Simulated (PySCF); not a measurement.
## Worked example for `B1C=CC=C1` (C4H5B): proton affinity at atom C2

Numbering: `[BH:1]1[CH:2]=[CH:3][CH:4]=[CH:5]1`

These are calculated values, PBE0-D3(BJ)/def2-TZVP in PySCF (grid level 2) at geometries from PBE0-D3(BJ)/def2-SVP. Thermal corrections: PBE0-D3(BJ)/def2-SVP frequencies, unscaled, ideal gas at 298.15 K and 1 bar, quasi-RRHO entropy.

Step: `B1C=C[CH+]C1` → `B1C=CC=C1` + H⁺.

```
     species  charge  multiplicity       E / Eh
B1C=C[CH+]C1       1             1  -180.383120
   B1C=CC=C1       0             1  -180.052080
```

Thermal terms, products less reactant: Δ(H − E) = -24.01 kJ/mol, Δ(G − E) = -54.42 kJ/mol (the bare proton has no electronic energy, H = 5/2 RT). 1 Eh = 2625.50 kJ/mol.

**Question.** What are ΔE, ΔH and ΔG of this step?

**Answer.** ΔE = 0.331040 Eh = 869.15 kJ/mol; ΔH = 845.1 kJ/mol; ΔG = 814.7 kJ/mol, all in the gas phase at 298.15 K and 1 bar. The digits show the arithmetic; the method itself can be off by 10 kJ/mol or more.

Caveats: protonation of a hydridic H, with loss of H₂, was not considered.

Timing: 3 timed runs behind this (inputs of 10 to 11 atoms) took 5.8 s to 13 min of wall time each, on one thread of Arm Neoverse V1. The hosts were shared, so the times are rough.
